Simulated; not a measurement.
Reactions of BrH3O3Sn, SMILES `[OH][Sn]([OH])([OH])[Br]`.

Program: an electronic-structure code. Geometries: PBE0-D4/def2-TZVP. ΔE: electronic, gas phase. CBS: MP2 limit from def2 TZ/QZ plus the TZ coupled-cluster correction, frozen cores. Functionals use def2-TZVPP. def2 core potentials past Kr. For Br, Se, Sn outer-core shells are correlated without core-valence functions, which leaves a few kJ/mol of doubt a bond. Scalar relativity is left out up to krypton. Each species was taken in one conformer, which may not be the lowest.

```
                                                                                                       reaction  MP2/CBS(def2) (kJ/mol)  B97M-V (kJ/mol)
                          `[OH][Sn]([OH])([OH])[Br]` + `C[SiH](O)F` → `[OH][Sn]([OH])([OH])[F]` + `C[SiH](O)Br`                      98               96
`[OH][Sn]([OH])([OH])[Br]` + `[SiH3][O][Al]([Cl])[Cl]` → `[OH][Sn]([OH])([OH])[Cl]` + `[SiH3][O][Al]([Cl])[Br]`                      15               15
                              `[OH][Sn]([OH])([OH])[Br]` + `CC(C)=O` → `[CH3][Sn]([OH])([OH])[OH]` + `CC(=O)Br`                      86               94
                           `[OH][Sn]([OH])([OH])[Br]` + `[SiH3][SeH]` → `[OH][SnH]([OH])[OH]` + `[SeH][SiH2]Br`                       4                4
```

Question: Give the CCSD(T)/CBS values in the same order. (Best estimate.)

Answer: The calculation gave: 98, 15, 92, 7 kJ/mol.

Largest T1 diagnostic: 0.015, for `[OH][Sn]([OH])([OH])[F]`.

Wall times of runs on species here (6 to 11 atoms): PBE0-D4/def2-TZVPP single point (13 runs), 1.1 to 12 s each on 2 to 4 threads; PBE0-D4/def2-TZVP vibrational analysis (13 runs), 33 s to 6.7 min each on 2 to 4 threads, plus one NVIDIA H100 GPU for one of the runs. They ran on various AMD EPYC, Arm Neoverse and Intel Xeon processors (where recorded). Some hosts and some GPUs were shared, so the times are rough. The program was a development build.
